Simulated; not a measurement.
Someone proposes this structure and relaxes it. Mo2O3, start arrangement: trapezoid, atoms in the order O-Mo-Mo-O-O.

```xyz
5

O     -2.1907    -0.7624     0.0000
Mo    -1.0954     1.1436     0.0000
Mo     0.0000    -0.7624     0.0000
O      1.0954     1.1436     0.0000
O      2.1907    -0.7624     0.0000
```
Charge 0, spin multiplicity 1.

Q: Does this structure survive relaxation with PBE0-D3(BJ)/def2-TZVP with def2 ECPs, restricted, and what comes out?

A: After 12 energy evaluations the energy has fallen by 6.90 eV and the network of the start is kept, and the end is planar, 5 bonds (1 Mo with 2 neighbours, 1 Mo with 3 neighbours, 1 O with 1 neighbour, 2 O with 2 neighbours). The end point (Cs): first-order saddle, 181i cm⁻¹. The lowest imaginary mode moves mainly O5. The symmetry of the start probably held the run here.
Pushed off the saddle, the structure relaxes by a further 0.78 eV and now the bonds are those of the previous point: three-dimensional, 5 bonds (1 Mo with 2 neighbours, 1 Mo with 3 neighbours, 1 O with 1 neighbour, 2 O with 2 neighbours) (now against before: Mo–O 1.69/1.82/1.89/1.91/1.99 against 1.71/1.76/1.88/1.96/2.13 Å; sorted bond angles differing by up to 47°; Mo–O–Mo–O torsions 3/109/115° against 0/180°). The end point (C1): minimum.

Final geometry:
```xyz
5

O     -1.4402    -0.7949    -0.1130
Mo    -1.0063     1.0514    -0.3497
Mo     0.3280    -0.5035     0.4993
O      0.6464     1.4532     0.3054
O      1.4720    -1.2062    -0.5264
```

Spin–orbit coupling is left out, which matters for heavy atoms. The multiplicity was held at 1; other spin states were not compared, and one may lie lower. Bonds are judged by distance (1.2 times the sum of covalent radii, 1.32 for bridging hydrogen, 1.5 where pieces are held stiffly; atoms across a flat four-ring of two O, N, S or halogen bridges, and doubly bridged s-block atoms, are not joined).
